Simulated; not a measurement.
Start from `[SiH3][CH2][GaH][SH]` and change one element to get `[SiH3]CBS`.

PBE0-D4/def2-TZVP geometries, multiplicity 1. Each molecule was computed in one conformer, which needn't be the lowest.

Scalar relativity is left out up to krypton.

```json
{"property": "LUMO energy (B3LYP/def2-TZVPP) / eV", "`[SiH3][CH2][GaH][SH]`": "-1.49"}
{"property": "size of the dipole moment (B3LYP/def2-TZVPP) / D", "`[SiH3][CH2][GaH][SH]`": "1.79"}
{"property": "LUMO energy (ωB97M-V/def2-TZVPP) / eV", "`[SiH3][CH2][GaH][SH]`": "0.44"}
{"property": "LUMO energy (PBE/def2-TZVPP) / eV", "`[SiH3][CH2][GaH][SH]`": "-2.02"}
{"property": "size of the dipole moment (ωB97M-V/def2-TZVPP) / D", "`[SiH3][CH2][GaH][SH]`": "1.82"}
{"property": "HOMO–LUMO gap (PBE/def2-TZVPP) / eV", "`[SiH3][CH2][GaH][SH]`": "4.41"}
```

(1) What does the change do to each property? (Estimate.)

Results:

(1) The calculation gave: 
```csv
property,`[SiH3]CBS`,shift
LUMO energy (B3LYP/def2-TZVPP) / eV,-1.14,0.35
size of the dipole moment (B3LYP/def2-TZVPP) / D,1.36,-0.43
LUMO energy (ωB97M-V/def2-TZVPP) / eV,0.97,0.53
LUMO energy (PBE/def2-TZVPP) / eV,-1.88,0.14
size of the dipole moment (ωB97M-V/def2-TZVPP) / D,1.38,-0.44
HOMO–LUMO gap (PBE/def2-TZVPP) / eV,4.96,0.55
```

With PBE0 the HOMO falls by 0.40 eV and the LUMO rises by 0.29 eV, so the gap widens by about 0.69 eV. PBE moves the HOMO by -0.42 eV and ωB97M-V by -0.38 eV. Dipoles are sizes alone; their direction can turn.

B3LYP here is the variant with VWN-RPA as its local correlation; programs differ in this.

Positive LUMOs are unbound, so they and the gaps depend on the basis.

Wall-clock times of runs on species here (11 atoms): PBE0-D4/def2-TZVPP single point (2 runs), 3.6 to 4.9 s each on 2 to 4 threads; B97M-V/def2-TZVPP single point, 15 s on 2 threads; wB97M-V/def2-TZVPP single point (2 runs), 13 to 19 s each on 2 to 4 threads; PBE0-D4/def2-TZVP relaxation (2 runs), 29 to 56 s each on 2 to 4 threads; PBE0-D4/def2-TZVP vibrational analysis, 3.5 min on 2 threads. They ran on Arm Neoverse V1 or Arm Neoverse V2. The hosts were shared, so the times are rough. The program was a development build.
